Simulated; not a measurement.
Values are calculated unless marked as measured or tabulated.
All-electron atom: Bk75+ in [Ar] 3d4.

Level of theory: scalar-relativistic Kohn-Sham, r2SCAN, spin-polarised, spherical densities, finite nucleus; open shells are filled with parallel spins first (spin-orbit coupling, left out, can overturn this in heavy ions); meta-GGA in the generalised Kohn-Sham scheme; Fermi nuclear charge, rms radius 5.82 fm (estimated from 0.836 A^(1/3) + 0.57 fm) (a radial shooting solver on a logarithmic mesh with Libxc functionals).

Energy parts (eV):
total: -696332.83
kinetic: 868106.50
electron-nucleus: -1631320.41
Hartree: 74761.66
exchange-correlation: -7880.58

Orbitals (lengths in bohr, moments of r in powers of bohr; r(max) is where P^2 peaks):
| orbital | occ. | eigenvalue (eV) | <1/r> | r(max) |
|---|---|---|---|---|
| 1s up | 1 | -138336.2 | 135.3 | 0.007357 |
| 1s down | 1 | -138336.1 | 135.3 | 0.007357 |
| 2s up | 1 | -31270.65 | 32.11 | 0.04433 |
| 2s down | 1 | -31234.89 | 32.15 | 0.04430 |
| 2p up | 3 | -26596.38 | 25.99 | 0.03844 |
| 2p down | 3 | -26565.16 | 26.02 | 0.03841 |
| 3s up | 1 | -11924.57 | 12.32 | 0.1231 |
| 3s down | 1 | -11880.18 | 12.28 | 0.1232 |
| 3p up | 3 | -10598.87 | 10.63 | 0.1260 |
| 3p down | 3 | -10555.90 | 10.59 | 0.1261 |
| 3d up | 4 | -9675.078 | 9.789 | 0.1019 |
| 3d down | 0 | -9619.041 | 9.770 | 0.1021 |

The highest occupied level is 3d up at -9675.1 eV. For comparison, the ionisation energy in NIST's Atomic Spectra Database is 9880 eV (theoretical). In exact Kohn-Sham theory the highest level is minus the ionisation energy, but local and semilocal functionals leave it too shallow, through self-interaction and a potential that decays too fast; potentials with the right tail come closer. Spin moment in Bohr magnetons: 4. Summed over all electrons, <r^2> = 0.2577 bohr^2, which gives a Langevin (diamagnetic) susceptibility term of -0.204 x 10^-6 cm^3/mol. The density falls to 0.001 e/bohr^3 at r = 0.45 bohr. The electron density at the nucleus is 1.047e+07 e/bohr^3 (large components only). The spin density at the nucleus is -313 e/bohr^3 (1s -41, 2s -1539, 3s 1267).

Time and hardware: the calculation behind this took 0.14 s of wall time on one thread (processor not recorded).
